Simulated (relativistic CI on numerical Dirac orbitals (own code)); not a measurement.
**Sensitivity of the levels of Mc44+ to α and to the nuclear radius**

Calculated at this level of theory: Dirac-Coulomb-Breit CI, separate exchange-only KLI orbitals for each configuration, derivatives by finite differences, unscaled Slater integrals, QED left out (own radial code, finite nucleus).

CI space (outside the closed core [Kr] 4d10 4f14): 5s²5p⁶5d³, 5s²5p⁶5d²5f, 5s²5p⁵5d⁴, 5s²5p⁶5d5f², 5s²5p⁶5d²6s, 5s5p⁶5d⁴, 5s²5p⁶5d5f6s, 5s²5p⁶5d²6p. Levels of other configurations are missing.

With x = (α/α₀)² − 1 an excitation energy changes as ω = ω₀ + qx; K = 2q/ω₀ is the relative enhancement. Terms are leading LS components, so labels can repeat. The field-shift factor is F = δν/δ⟨r²⟩ for the transition from the lowest level.

Lowest level 5s²5p⁶5d³ ²D3/2.

```tsv
Level	ω₀ (cm⁻¹)	q (cm⁻¹)	K	F (GHz/fm²)
5s²5p⁶5d³ ⁴F5/2	359028	392300	2.19	189
5s²5p⁶5d³ ⁴P3/2	373516	390700	2.09	189
5s²5p⁶5d³ ⁴P1/2	389518	391200	2.01	191
5s²5p⁶5d³ ²G7/2	391943	393200	2.01	192
5s²5p⁶5d³ ²H9/2	392041	390300	1.99	194
5s²5p⁶5d³ ²D5/2	458788	397400	1.73	197
5s²5p⁶5d³ ⁴F7/2	743200	783400	2.11	382
5s²5p⁶5d³ ⁴F9/2	760497	784800	2.06	386
5s²5p⁶5d³ ⁴P3/2	768438	784800	2.04	380
5s²5p⁶5d³ ²P1/2	777442	784200	2.02	389
5s²5p⁶5d³ ⁴P5/2	778810	783200	2.01	374
5s²5p⁶5d³ ²H11/2	789573	783400	1.98	391
5s²5p⁶5d³ ²F5/2	809411	787700	1.95	382
5s²5p⁶5d³ ²F7/2	809820	783200	1.93	385
5s²5p⁶5d³ ²D3/2	865009	786300	1.82	395
5s²5p⁶5d³ ²G9/2	1143390	1.178e+06	2.06	577
5s²5p⁶5d³ ²P3/2	1176885	1.177e+06	2	580
5s²5p⁶5d³ ²D5/2	1204724	1.175e+06	1.95	583
5s²5p⁵5d⁴ ⁴P°3/2	1434378	114200	0.159	382
5s²5p⁵5d⁴ ⁴D°5/2	1767103	505600	0.572	571
5s²5p⁵5d⁴ ⁴P°1/2	1794312	506000	0.564	562
5s²5p⁵5d⁴ ²F°7/2	1799078	505400	0.562	574
5s²5p⁵5d⁴ ²D°3/2	1799169	502400	0.559	571
```

At this charge energies of transitions that change n are usually good to better than 1 %, and those within a shell (Δn = 0) to a few per cent.
